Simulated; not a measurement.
Reactions of `OC(=S)O[SiH3]`.

Calculated with an electronic-structure code (gas phase, PBE0-D4/def2-TZVP geometries, no zero-point term in ΔE). CCSD(T)/CBS is the MP2 limit (def2-TZVPP, def2-QZVPP) plus CCSD(T) − MP2 in def2-TZVPP, frozen cores. This one scheme is used for every species. For Ge outer-core shells are correlated without core-valence functions, which leaves a few kJ/mol of doubt a bond. Scalar relativity is left out up to krypton. Each species was taken in one conformer, which may not be the lowest.

Q: Order these by ΔE at CCSD(T)/CBS, lowest first. (Best estimate.)
A. `OC(=S)O[SiH3]` + `C[O][GeH]([OH])[Cl]` → `C[O][GeH]([Cl])[O][SiH3]` + `OC(O)=S`
B. `OC(=S)O[SiH3]` + NH₃ → `NC(O)=S` + `O[SiH3]`
C. `OC(=S)O[SiH3]` + `[NH2][AlH][OH]` → `[OH][AlH][NH][SiH3]` + `OC(O)=S`

A: B (-0.25 eV), A (-0.07 eV), C (+0.45 eV).

Largest T1 diagnostic: 0.016, for `OC(O)=S`.

Wall-clock times of runs on species here: PBE0-D4/def2-TZVP vibrational analysis (7 runs), 7.5 s to 3.1 min each. They ran on 2 to 4 threads of various AMD EPYC, Arm Neoverse and Intel Xeon processors (where recorded). Some shared hosts; development build.
